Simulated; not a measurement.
CH$_{6}$MgO$_{2}$Si (`C[O][Mg][O][SiH3]`). Charge 0, multiplicity 1.

| atom | x (Å) | y (Å) | z (Å) |
| --- | --- | --- | --- |
| C1 | -2.8724 | -1.4896 | -0.4619 |
| O2 | -1.6617 | -0.8621 | -0.2692 |
| Mg3 | -0.1227 | -0.0639 | -0.0170 |
| O4 | 1.4487 | 0.7511 | 0.2385 |
| Si5 | 2.8652 | 1.4860 | 0.4604 |
| H6 | -2.7588 | -2.4266 | -1.0254 |
| H7 | -3.3562 | -1.7414 | 0.4924 |
| H8 | -3.5732 | -0.8560 | -1.0238 |
| H9 | 2.8531 | 2.8708 | -0.0972 |
| H10 | 3.2036 | 1.5888 | 1.9108 |
| H11 | 3.9744 | 0.7429 | -0.2076 |

Problem. List the harmonic frequencies (cm⁻¹, unscaled) at PBE0-D4/def2-TZVP. (Estimate.)

Solution. The program gave: 16, 45, 45, 87, 87, 164, 164, 364, 711, 734, 734, 958, 958, 999, 1108, 1190, 1190, 1285, 1486, 1495, 1495, 2179, 2180, 2193, 2973, 3024, 3024.

Problem. Is this a minimum?

Solution. Yes, all 27 modes are real.

Problem. Give the ideal-gas thermochemistry at 298.15 K and 1 bar (rigid rotor, harmonic oscillator; point group C3v, symmetry number 3).

Solution. Zero-point energy 184.7 kJ/mol; H(298) − E = 211.0 kJ/mol; entropy 402.2 J/(mol·K), of which translation 166.6, rotation 101.7, vibration 133.9; G(298) − E = 91.1 kJ/mol. Modes under 100 cm⁻¹ are hindered rotations or soft bends, so the harmonic entropy is rough.

Problem. And at 400, 500, 600, 800 and 1000 K?

Solution. 
```json
{"T (K)": "400", "H − E (kJ/mol)": "223.8", "S (J/mol/K)": "439.0", "G − E (kJ/mol)": "48.2"}
{"T (K)": "500", "H − E (kJ/mol)": "238.2", "S (J/mol/K)": "471.0", "G − E (kJ/mol)": "2.7"}
{"T (K)": "600", "H − E (kJ/mol)": "254.1", "S (J/mol/K)": "500.0", "G − E (kJ/mol)": "-45.9"}
{"T (K)": "800", "H − E (kJ/mol)": "289.7", "S (J/mol/K)": "551.1", "G − E (kJ/mol)": "-151.2"}
{"T (K)": "1000", "H − E (kJ/mol)": "329.2", "S (J/mol/K)": "595.0", "G − E (kJ/mol)": "-265.9"}
```

Problem. Rotational constants (cm⁻¹)?

Solution. 1.873, 0.02824, 0.02824.

Wall times of runs on this molecule (11 atoms): PBE0-D4/def2-TZVP relaxation, 27 s; PBE0-D4/def2-TZVP vibrational analysis, 2.2 min. They ran on 4 threads of Arm Neoverse V1. The hosts were shared with other jobs. The program was a development build.
